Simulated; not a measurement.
Reactions of C2H9NOSi, SMILES `C[Si](C)(N)O`.

Isolated molecules relaxed with PBE0-D4/def2-TZVP; ΔE leaves out vibrations. CCSD(T)/CBS adds triple-zeta CCSD(T) − MP2 to the extrapolated MP2 energy (def2 sets, frozen cores). This one scheme is used for every species. DFT in def2-TZVPP. Elements past krypton have def2 core potentials. For W outer-core shells are correlated without core-valence functions, which leaves a few kJ/mol of doubt a bond. One conformer a species, not always the lowest.

```csv
reaction,CCSD(T)/CBS(def2) (eV)
`C[Si](C)(N)O` + CH₃OH → `CO[Si](C)(N)O` + CH₄,-1.24
`C[Si](C)(N)O` → ethane + `N[Si]O`,1.96
`C[Si](C)(N)O` → CH₃NH₂ + `C[Si]O`,3.55
`C[Si](C)(N)O` + HCl → `C[Si](C)(O)Cl` + NH₃,-0.57
`C[Si](C)(N)O` + H₂S → `C[Si](C)(N)S` + H₂O,?
`C[Si](C)(N)O` → `C[SiH2]NCO`,2.69
`C[Si](C)(N)O` + CH₄ → `C[Si](C)(C)N` + H₂O,1.20
`C[Si](C)(N)O` + silanol → `C[Si](N)(O)O[SiH3]` + CH₄,?
`C[Si](C)(N)O` → `CC(O)N[SiH3]`,?
`C[Si](C)(N)O` + `[OH][W]([OH])([OH])([OH])=[S]` → `C[O][W]([OH])([OH])([OH])=[S]` + `C[SiH](N)O`,0.86
```

Problem. Fill in the missing values. (Estimate.)

Solution. The program gave: `C[Si](C)(N)O` + H₂S → `C[Si](C)(N)S` + H₂O: +0.39 eV; `C[Si](C)(N)O` + silanol → `C[Si](N)(O)O[SiH3]` + CH₄: -1.47 eV; `C[Si](C)(N)O` → `CC(O)N[SiH3]`: +2.98 eV.

Largest T1 diagnostic: 0.022, for `[OH][W]([OH])([OH])([OH])=[S]`.

Wall times of runs on species here: PBE0-D4/def2-TZVP vibrational analysis (16 runs), 0.8 s to 2.6 min each. They ran on 2 to 8 threads of AMD EPYC 7R13 or Arm Neoverse V2 (where recorded), plus one NVIDIA H100 GPU for 2 of the runs. Some shared hosts and GPUs; development build.
